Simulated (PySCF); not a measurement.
A geometry optimisation, step by step.

Species: C3H7PSi.
Numbering: `[CH3:1][C:2]#[C:3][SiH2:4][PH2:5]` (hydrogens: H6, H7, H8 on C1; H9, H10 on Si4; H11, H12 on P5)

Method: PBE0-D3(BJ)/def2-SVP geometry optimisation, gas phase (PySCF); density fitting, grid level 1; the optimiser is geomeTRIC in internal coordinates, started from a GFN2-xTB structure with every atom displaced at random (about 0.01 Å). The frame can shift and turn from step to step; on so coarse a grid that alone can change the energy by a few meV, and forces under 0.02 eV/Å are noise.

Step 0: E = -20371.7046 eV, largest atomic force 2.114 eV/Å
```
atom  x, y, z in Å  |  force x, y, z in eV/Å
C1      2.638    0.283   -0.335   -1.519   1.464  -0.125
C2      1.277   -0.006    0.113    0.623  -0.116  -0.053
C3      0.153   -0.271    0.499    0.424   0.085  -0.056
Si4    -1.540   -0.611    0.992   -0.622   0.333  -0.224
P5     -3.019    0.223   -0.518   -1.185  -0.135   1.306
H6      2.566    0.912   -1.251    0.241  -0.265   0.261
H7      3.162    0.869    0.427    0.210   0.050   0.134
H8      3.180   -0.605   -0.553    0.712  -1.123  -0.272
H9     -1.787   -2.058    1.062   -0.033  -0.432   0.092
H10    -1.855    0.031    2.292   -0.005   0.026   0.179
H11    -2.348   -0.257   -1.603    0.798  -0.665  -1.268
H12    -2.388    1.461   -0.592    0.354   0.778   0.026
```

Step 1: E = -20371.8268 eV, largest atomic force 0.479 eV/Å
```
atom  x, y, z in Å  |  force x, y, z in eV/Å
C1      2.515    0.387   -0.276    0.254  -0.404  -0.039
C2      1.154    0.065    0.101   -0.091   0.090   0.006
C3      0.005   -0.186    0.427    0.044  -0.009  -0.058
Si4    -1.723   -0.540    0.888   -0.020  -0.083   0.128
P5     -3.258    0.257   -0.579    0.314   0.024  -0.263
H6      2.549    1.018   -1.174   -0.051   0.073  -0.078
H7      3.034    0.922    0.534    0.007   0.005   0.027
H8      3.091   -0.537   -0.498   -0.154   0.271   0.087
H9     -1.922   -2.018    1.002   -0.004   0.028  -0.046
H10    -2.005    0.066    2.224   -0.033   0.028  -0.034
H11    -2.544   -0.262   -1.726   -0.175   0.140   0.281
H12    -2.621    1.545   -0.652   -0.090  -0.165  -0.012
```

Step 2: E = -20371.8351 eV, largest atomic force 0.101 eV/Å
```
atom  x, y, z in Å  |  force x, y, z in eV/Å
C1      2.513    0.386   -0.279    0.062  -0.070  -0.040
C2      1.151    0.071    0.104   -0.022   0.043   0.005
C3      0.004   -0.184    0.433    0.002  -0.018  -0.008
Si4    -1.723   -0.545    0.895   -0.004  -0.023   0.063
P5     -3.242    0.252   -0.584    0.066  -0.008  -0.062
H6      2.536    1.019   -1.180   -0.010   0.007   0.013
H7      3.036    0.923    0.528   -0.005   0.007   0.000
H8      3.084   -0.531   -0.499   -0.030   0.040   0.017
H9     -1.923   -2.022    0.998    0.003   0.003  -0.022
H10    -2.023    0.065    2.225   -0.006   0.013  -0.014
H11    -2.525   -0.256   -1.714   -0.039   0.019   0.047
H12    -2.614    1.535   -0.655   -0.016  -0.013   0.001
```

Step 3: E = -20371.8358 eV, largest atomic force under 0.02 eV/Å
```
atom  x, y, z in Å  |  force x, y, z in eV/Å
C1      2.511    0.389   -0.282   -0.003   0.006  -0.005
C2      1.149    0.077    0.107   -0.006   0.018  -0.001
C3      0.004   -0.181    0.439    0.005  -0.013   0.009
Si4    -1.722   -0.549    0.901   -0.003  -0.003   0.016
P5     -3.233    0.247   -0.588   -0.008  -0.002   0.003
H6      2.529    1.022   -1.183    0.001   0.002   0.003
H7      3.036    0.927    0.522   -0.001   0.004  -0.002
H8      3.079   -0.528   -0.501    0.003  -0.012  -0.002
H9     -1.919   -2.026    0.996    0.003  -0.001  -0.007
H10    -2.033    0.063    2.227    0.001   0.005  -0.004
H11    -2.513   -0.257   -1.713    0.006  -0.009  -0.012
H12    -2.612    1.532   -0.654    0.000   0.006   0.001
```

Step 4: E = -20371.8359 eV, largest atomic force under 0.02 eV/Å
```
atom  x, y, z in Å  |  force x, y, z in eV/Å
C1      2.509    0.392   -0.284   -0.012   0.014   0.004
C2      1.148    0.082    0.110   -0.001   0.009  -0.006
C3      0.004   -0.180    0.444    0.005  -0.008   0.013
Si4    -1.722   -0.551    0.904   -0.002   0.003  -0.004
P5     -3.230    0.241   -0.590   -0.015  -0.002   0.010
H6      2.524    1.025   -1.185    0.002  -0.001   0.000
H7      3.037    0.932    0.518    0.001   0.001  -0.001
H8      3.075   -0.526   -0.503    0.005  -0.010  -0.004
H9     -1.915   -2.029    0.995    0.002  -0.001   0.001
H10    -2.038    0.061    2.228    0.001   0.001   0.000
H11    -2.504   -0.261   -1.714    0.010  -0.008  -0.012
H12    -2.613    1.528   -0.654    0.002   0.003   0.000
```

Problem. Summarise the path.

Solution. The energy falls by 12.67 kJ/mol from step 0 to step 4; nine tenths of that is first reached at step 1. It falls at every step. The largest force goes from 2.114 to under 0.02 eV/Å. Among the bonds P5–H11 changes most, from 1.362 to 1.428 Å; the atoms move by 0.056 Å rms after alignment.

Problem. Follow the three bonds and two angles with the largest change from start to end.

Solution. 
```
step  E above end (kJ/mol)  largest force (eV/Å)  P5–H11 (Å)  C1–H8 (Å)  P5–H12 (Å)  C2–C1–H6 (°)  H7–C1–H8 (°)
   0                 12.67                 2.114       1.362      1.063       1.392         107.7         110.3
   1                  0.88                 0.479       1.447      1.112       1.439         111.7         107.9
   2                  0.08                 0.101       1.432      1.103       1.430         111.1         107.8
   3                  0.01            under 0.02       1.428      1.101       1.429         111.0         107.9
   4                  0.00            under 0.02       1.428      1.101       1.429         111.0         107.9
```

The cost below is that of the whole optimisation. Time: 39 s wall; peak memory 0.46 GiB. Hardware: one thread, Arm Neoverse N1 (aarch64), on a shared host.
